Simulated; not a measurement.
Values are calculated unless marked as measured or tabulated.
Problem. Isoelectronic series with 12 electrons, each ion in its NIST ground configuration. Level of theory: Dirac Kohn-Sham, PBEsol, spin-unpolarised, spherical densities, point nucleus (a radial shooting solver on a logarithmic mesh with Libxc functionals). Total energies (hartree) and mean radii <r> (bohr):

ion    configuration  E (hartree)   3s1/2    2p3/2    2p1/2    2s1/2
Mg          [Ne] 3s2   -199.84050   3.153   0.6906   0.6883   0.6983
Ca8+        [Ne] 3s2   -657.33064  0.9991   0.3245   0.3220   0.3612
Ni16+       [Ne] 3s2  -1392.28115  0.6169   0.2128   0.2097   0.2416
Kr24+       [Ne] 3s2  -2411.73676  0.4459   0.1582   0.1544   0.1803
Te40+       [Ne] 3s2  -5350.24401  0.2834   0.1042  0.09891   0.1174
Nd48+       [Ne] 3s2   -7303.1029  0.2378  0.08881  0.08270  0.09885
Er56+       [Ne] 3s2   -9610.5399  0.2035  0.07724  0.07028  0.08460
Os64+       [Ne] 3s2  -12307.0066  0.1765  0.06822  0.06036  0.07321
Po72+       [Ne] 3s2  -15439.4840  0.1546  0.06097  0.05214  0.06380
U80+        [Ne] 3s2  -19073.9996  0.1362  0.05500  0.04513  0.05579

Estimate the row of Ru32+ ([Ne] 3s2).

Solution. E (hartree) -3726.23709; 3s1/2 0.3476; 2p3/2 0.1258; 2p1/2 0.1213; 2s1/2 0.1429.

Time and hardware: 11 timed runs behind this took 0.06 to 0.07 s of wall time each (median 0.07 s), on one thread (processor not recorded).
